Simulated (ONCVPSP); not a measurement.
**Building the ONCV potential for hydrogen (Wu-Cohen, scalar-relativistic).**

Input for ONCVPSP 4.0.1:

```
# ATOM AND REFERENCE CONFIGURATION
# atsym  z   nc   nv     iexc    psfile
  H 1.00    0    1  -118130      upf
#
#   n    l    f
    1    0    1.00
#
# PSEUDOPOTENTIAL AND OPTIMIZATION
# lmax
    1
#
#   l,   rc,      ep,       ncon, nbas, qcut
    0    1.50    0.00    4    7    9.20
    1    1.30    0.08    4    7    5.20
#
# LOCAL POTENTIAL
# lloc, lpopt,  rc(5),   dvloc0
    4    5    1.25    6.00
#
# VANDERBILT-KLEINMAN-BYLANDER PROJECTORs
# l, nproj, debl
    0    2    3.50
    1    2    2.50
#
# MODEL CORE CHARGE
# icmod, fcfact, rcfact
    0    0.00    0.00
#
# LOG DERIVATIVE ANALYSIS
# epsh1, epsh2, depsh
   -2.00    5.00    0.02
#
# OUTPUT GRID
# rlmax, drl
    6.00    0.01
#
# TEST CONFIGURATIONS
# ncnf
    1
# nvcnf
#   n    l    f
    1
    1    0    0.50
#
```

Command:

```bash
oncvpsp.x < H.dat > H.out
```

The program printed (shortened: citation, most of the input echo, consistency checks and plot data are left out):

```
ONCVPSP  (Optimized Norm-Conservinng Vanderbilt PSeudopotential)
scalar-relativistic version 4.0.1

#   n    l    f        energy (Ha)
    1    0    1.00    -2.3399212E-01

Reference configufation results
  iterations    19
  all-electron total energy (Ha)   -4.52212119D-01

Begin loop to  construct optimized pseudo wave functions
and semi-local pseudopoentials for all angular momenta

   Wellstate for l =  0  n =  3
     eigenvalue =   3.2660
     asymptotic potential =   3.7660
     half-point radius =  2.6286

Calculating optimized projector #   1

 for l=   0

    Fraction of norm inside rc  0.528340
    Optimizing pswf for qcut=   9.21 a_B^-1,  ecut=  42.37 Ha
    Residual kinetic energy error=  1.61D-09 Ha

    Energy error per electron        Cutoff
         Ha          eV             Ha
         0.01000     0.27211        7.63
         0.00100     0.02721       14.87
         0.00010     0.00272       21.69
         0.00001     0.00027       27.59

Calculating optimized projector #   2

 for l=   0

    Fraction of norm inside rc  0.191255
    Optimizing pswf for qcut=   9.21 a_B^-1,  ecut=  42.37 Ha
    Residual kinetic energy error=  4.05D-07 Ha

    Energy error per electron        Cutoff
         Ha          eV             Ha
         0.01000     0.27211       12.73
         0.00100     0.02721       20.85
         0.00010     0.00272       26.28
         0.00001     0.00027       32.67

   Wellstate for l =  1  n =  2
     eigenvalue =   0.0800
     asymptotic potential =   0.5800
     half-point radius = 11.3375

   Wellstate for l =  1  n =  3
     eigenvalue =   2.5800
     asymptotic potential =   3.0800
     half-point radius =  2.5051

Calculating optimized projector #   1

 for l=   1

    Fraction of norm inside rc  0.008599
    Optimizing pswf for qcut=   5.20 a_B^-1,  ecut=  13.52 Ha
    Residual kinetic energy error=  2.03D-06 Ha

    Energy error per electron        Cutoff
         Ha          eV             Ha
         0.01000     0.27211        0.46
         0.00100     0.02721        1.69
         0.00010     0.00272        4.19
         0.00001     0.00027        9.59

Calculating optimized projector #   2

 for l=   1

    Fraction of norm inside rc  0.231667
    Optimizing pswf for qcut=   5.20 a_B^-1,  ecut=  13.52 Ha
    Residual kinetic energy error=  7.61D-04 Ha

    Energy error per electron        Cutoff
         Ha          eV             Ha
         0.01000     0.27211        6.58
         0.00100     0.02721       10.49
         0.00010     0.00272       19.59
         0.00001     0.00027       40.02

Construct Vanderbilt / Kleinmman-Bylander projectors

B matrix Hermiticity error, ll=   0
   1   2   -3.1991E-05

  Orthonormal projector coefficients -6.9818E+00 -2.7530E+00

B matrix Hermiticity error, ll=   1
   1   2    1.0538E-05

  Orthonormal projector coefficients -5.2431E+00 -1.7005E+00

Pseudoatom total energy   -0.451769

Diagnostic tests using Vanderbilt-Kleinman-Bylander pseudopotentials
  1 or more projectors used as specified by nproj input data

   l    rcore       rmatch      e in        delta e   norm test  slope test

   0   1.5062212   1.5519534  -0.2339921  -0.0000010   1.0000050   1.0000116
   0   1.5062212   1.5519534   3.2660079   0.0000409   1.0000215   1.0000215

   1   1.3047798   1.3443958   0.0800000   0.0000019   1.0000278   1.0000278
   1   1.3047798   1.3443958   2.5800000   0.0000164   1.0000758   1.0000758

 Testing for bound ghosts
   n   l    E NL Schr. Eq   E Basis Diag.   E Cutoff

   1   0       -0.233993       -0.221242     82.47

 Testing for highly-localized positive-energy ghosts
       l    <radius>/rc     E Basis Diag.   E Cutoff

Test configuration 0

   n   l     f        eae           eps        diff
   1   0  1.0000   -0.23399212   -0.23399312   -9.99D-07

    Total energies and differences
      AE_ref= -4.52212119D-01  AE_tst= -4.52212119D-01  dif=  0.00D+00
      PS_ref= -4.51768600D-01  PS_tst= -4.51768600D-01  dif=  1.11D-15
      PSP excitation error= -1.11D-15

Test configuration 1

   n   l     f        eae           eps        diff
   1   0  0.5000   -0.45890391   -0.45848524    4.19D-04

    Total energies and differences
      AE_ref= -4.52212119D-01  AE_tst= -2.80123270D-01  dif=  1.72D-01
      PS_ref= -4.51768600D-01  PS_tst= -2.79762385D-01  dif=  1.72D-01
      PSP excitation error=  8.26D-05
```

The run took about 1.6 s on one core of a shared server CPU.
